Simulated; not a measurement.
Computed with an electronic-structure code on PBE0-D4/def2-TZVP structures; ΔE is electronic, products minus reactants. CCSD(T)/CBS adds triple-zeta CCSD(T) − MP2 to the extrapolated MP2 energy (def2 sets, frozen cores). This one scheme is used for every species. Functionals use def2-TZVPP. B3LYP here is the variant with VWN-RPA as its local correlation; programs differ in this. Each species was taken in one conformer, which may not be the lowest.

`OCC1=CB1` + `NCS` → `NCSCO` + `B1C=C1`  (substitution at a C–C bond)

```
             level  ΔE (kJ/mol)
          B3LYP-D4          3.8
           ωB97X-V          5.1
            r2SCAN          1.8
    MP2/def2-TZVPP          4.5
   CCSD/def2-TZVPP          8.4
CCSD(T)/def2-TZVPP          5.9
      HF/CBS(def2)         11.6
    CCSD/CBS(def2)          5.9
```

(1) What does CCSD(T)/CBS give? (An estimate is asked.)

Largest T1 diagnostic among the species: 0.011.

## Answers

(1) Computed: +3.3 kJ/mol. The listed levels differ from it by 0.5, 1.8, -1.5, 1.2, 5.1, 2.6, 8.3, 2.6 kJ/mol.

In def2-TZVPP, CCSD(T) changes the Hartree–Fock value by −5.3 kJ/mol (the triples alone add −2.6 kJ/mol) and MP2 changes it by −6.7 kJ/mol. From PBE to PBE0 (25 % exact exchange), in def2-TZVPP and without D4, ΔE moves by +3.4 kJ/mol.

CCSD(T)/CBS has its own doubt, a few kJ/mol and more with outer-core shells, so smaller differences from it don't rank the levels.

Wall-clock times of runs on species here (6 to 12 atoms): PBE0-D4/def2-TZVPP single point (4 runs), 0.85 to 3.2 s each; wB97X-V/def2-TZVPP single point (4 runs), 2.6 to 8 s each; PBE0-D4/def2-TZVP relaxation (4 runs), 4.5 to 41 s each; CCSD(T)/def2-TZVPP single point (4 runs), 2.7 s to 3.8 min each. They ran on 2 to 4 threads of various Arm Neoverse and Intel Xeon processors. The hosts were shared, and the program was a development build.
